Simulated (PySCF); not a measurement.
**Frontier levels across methods**

Species: C2H10N2Si.
Z-matrix (Å and degrees, PBE0-D3(BJ)/def2-SVP geometry), rows numbered from 1:
```
C 
C   1  1.5231
N   2  1.4448  1  114.61
Si  3  1.7263  2  126.33  1   -91.85
N   4  1.7243  3  107.95  2  -151.48
H   1  1.1018  2  111.40  3  -178.92
H   1  1.1015  2  110.90  3    60.55
H   1  1.1022  2  110.97  3   -58.85
H   2  1.1034  1  109.32  3  -121.46
H   2  1.1059  1  109.26  3   123.52
H   3  1.0153  2  113.85  1    68.46
H   4  1.5022  3  103.38  2   -25.62
H   4  1.5022  3  117.85  2    92.24
H   5  1.0127  4  120.13  3  -150.68
H   5  1.0133  4  121.25  3    60.63
```

Basis pcSseg-1 throughout (PySCF), one geometry. One conformer (not necessarily the lowest) at the PBE0-D3(BJ)/def2-SVP geometry, without solvent, vibrations or thermal averaging.

Problem. How do the orbital energies, the gap and the dipole change with the method?

Solution. 
```tsv
method	kind	HOMO (eV)	LUMO (eV)	gap (eV)	μ (D)	SCF cycles
BLYP	GGA	-5.12	0.47	5.59	1.01	15
OPBE	GGA	-5.23	0.66	5.89	0.97	14
PBE	GGA	-5.25	0.40	5.66	1.01	15
B97-D	GGA	-5.25	0.55	5.81	0.96	15
LDA	LDA	-5.36	0.18	5.54	1.01	14
BP86	GGA	-5.36	0.41	5.77	1.00	14
KT2	GGA	-5.37	0.25	5.62	0.96	15
KT3	GGA	-5.37	0.30	5.68	0.94	14
B97-2	global hybrid	-6.35	1.29	7.64	0.89	12
B3LYP	global hybrid	-6.37	1.00	7.37	0.92	12
PBE0	global hybrid	-6.61	1.27	7.88	0.91	12
mPW1PW91	global hybrid	-6.64	1.29	7.93	0.88	12
BHandHLYP	global hybrid	-7.89	2.07	9.95	0.83	12
CAM-B3LYP	range-separated hybrid	-7.98	2.21	10.19	0.88	12
wB97X-D	range-separated hybrid	-8.49	3.07	11.56	0.88	13
LC-wPBE	range-separated hybrid	-9.36	3.51	12.86	0.83	13
HF	Hartree–Fock	-9.95	4.33	14.28	0.77	10
```

The HOMO spans 4.82 eV, from BLYP down to HF, and the gap runs from 5.54 eV (LDA) to 14.28 eV (HF). Over the methods BLYP (0 %), OPBE (0 %), PBE (0 %), B97-D (0 %), LDA (0 %), BP86 (0 %), KT2 (0 %), KT3 (0 %), B97-2 (21 %), B3LYP (20 %), PBE0 (25 %), mPW1PW91 (25 %), BHandHLYP (50 %), HF (100 %), a straight line through the gap against the share of exact exchange rises by 0.86 eV for each 10 % (correlation coefficient 0.999). The dipole ranges from 0.77 D (HF) to 1.01 D (LDA). This basis has no diffuse functions.

Cost: 17 timed runs behind this (inputs of 15 atoms) took 7.1 to 26 s of wall time each (median 21 s), on one thread of Arm Neoverse V1 or Intel Xeon Platinum 8259CL. Among them: HF/pcSseg-1 NMR shielding, 7.1 s; B97-2/pcSseg-1 NMR shielding, 12 s; wB97X-D/pcSseg-1 NMR shielding, 17 s; BP86/pcSseg-1 NMR shielding, 24 s; BLYP/pcSseg-1 NMR shielding, 25 s; B97-D/pcSseg-1 NMR shielding, 26 s. This isn't a like-for-like benchmark. The hosts were shared with other jobs, which can slow a run.
